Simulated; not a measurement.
Question: Species: the seaborgium ion Sg3+. Configuration: [Rn] 5f14 6d0.5 7s1.5 7p1 (fractional occupations, a model configuration). Method: scalar-relativistic Kohn-Sham, PBE, spin-polarised, spherical densities, point nucleus; open shells are filled with parallel spins first (spin-orbit coupling, left out, can overturn this in heavy ions); computed with a radial shooting solver on a logarithmic mesh with Libxc functionals. Some entries of the table are withheld. Estimate them.

orbital,occ.,eigenvalue (eV),<r> (bohr)
1s up,1,-166570.5,0.01081
1s down,1,-166570.5,0.01081
2s up,1,-33047.43,0.04540
2s down,1,-33047.41,0.04540
2p up,3,-25633.61,0.04466
2p down,3,-25633.59,0.04466
3s up,1,-8734.500,0.1180
3s down,1,-8734.485,0.1180
3p up,3,-6742.135,0.1263
3p down,3,-6742.120,0.1263
3d up,5,-5414.212,0.1159
3d down,5,-5414.193,0.1159
4s up,1,-2435.409,0.2524
4s down,1,-2435.381,0.2524
4p up,3,-1790.498,0.2796
4p down,3,-1790.470,0.2796
4d up,5,-1284.413,0.2887
4d down,5,-1284.382,0.2887
4f up,7,-793.0253,0.2762
4f down,7,-792.9958,0.2762
5s up,1,-617.5649,0.5046
5s down,1,-617.5070,0.5046
5p up,3,-407.3602,0.5795
5p down,3,-407.3082,0.5795
5d up,5,-228.6638,0.6618
5d down,5,-228.6008,0.6617
6s up,1,-126.6504,1.072
6s down,1,-126.3797,1.071
6p up,3,-74.8161,1.342
6p down,3,-74.3136,1.336
5f up,7,-65.0708,0.8566
5f down,7,-64.9170,0.8546
6d up,0.5,-34.4974,(1)
7s up,1,-34.1334,2.462
6d down,0,-33.4895,(2)
7s down,0.5,-32.7154,2.454
7p up,1,-23.2462,(3)
7p down,0,-21.8239,(4)

Answer: 
(1) 6d up <r> (bohr): 1.897
(2) 6d down <r> (bohr): 1.875
(3) 7p up <r> (bohr): 3.125
(4) 7p down <r> (bohr): 3.147

Run time: the run behind this took 0.49 s of wall time on one thread (processor not recorded).
